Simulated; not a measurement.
Values are calculated unless marked as measured or tabulated.
All-electron atom: Th50+ in [Kr] 4d4.

Level of theory: scalar-relativistic Kohn-Sham, LB94 model potential, spin-polarised, spherical densities, finite nucleus; open shells are filled with parallel spins first (spin-orbit coupling, left out, can overturn this in heavy ions); Fermi nuclear charge, rms radius 5.7848 fm (a radial shooting solver on a logarithmic mesh with Libxc functionals).

Energy parts (hartree):
kinetic: 29026.0890
electron-nucleus: -58272.4641
Hartree: 4954.3271
(The LB94 potential has no energy functional, so no total or exchange-correlation energy is given.)

Orbitals (lengths in bohr, moments of r in powers of bohr; <r^-3> diverges for s and p1/2; r(max) is where P^2 peaks; r(90%) holds 90 % of the orbital's charge):
orbital  occ.  eigenvalue (hartree)  r(90%)  <r^-3>    r(max)      <r^2>
1s up       1             -4145.795  0.0260       -  0.008446  0.0002778
1s down     1             -4145.805  0.0260       -  0.008446  0.0002778
2s up       1             -846.3428  0.0922       -   0.04990   0.004156
2s down     1             -846.2780  0.0922       -   0.04990   0.004154
2p up       3             -724.2981  0.0895   43570   0.04238   0.003671
2p down     3             -724.2504  0.0895   43590   0.04237   0.003669
3s up       1             -280.3185   0.221       -    0.1405    0.02610
3s down     1             -280.2716   0.221       -    0.1406    0.02612
3p up       3             -246.0144   0.230   10760    0.1424    0.02751
3p down     3             -245.9734   0.230   10730    0.1425    0.02754
3d up       5             -215.9064   0.215    1223    0.1160    0.02266
3d down     5             -215.7859   0.215    1221    0.1161    0.02269
4s up       1             -128.6793   0.434       -    0.3003     0.1055
4s down     1             -128.3842   0.433       -    0.2999     0.1052
4p up       3             -116.2202   0.457    3517    0.3148     0.1162
4p down     3             -115.8997   0.457    3535    0.3145     0.1160
4d up       4             -104.3451   0.463   393.8    0.3093     0.1159
4d down     0             -104.0510   0.463   396.9    0.3088     0.1156

The highest occupied level is 4d up at -2839.4 eV. Summed over all electrons, <r^2> = 1.846 bohr^2, which gives a Langevin (diamagnetic) susceptibility term of -1.46 x 10^-6 cm^3/mol. The spin density at the nucleus is -85.1 e/bohr^3 (1s 10.9, 2s -117.9, 3s 181.9, 4s -159.9).

Run time: the run behind this took 0.18 s of wall time on one thread (processor not recorded).
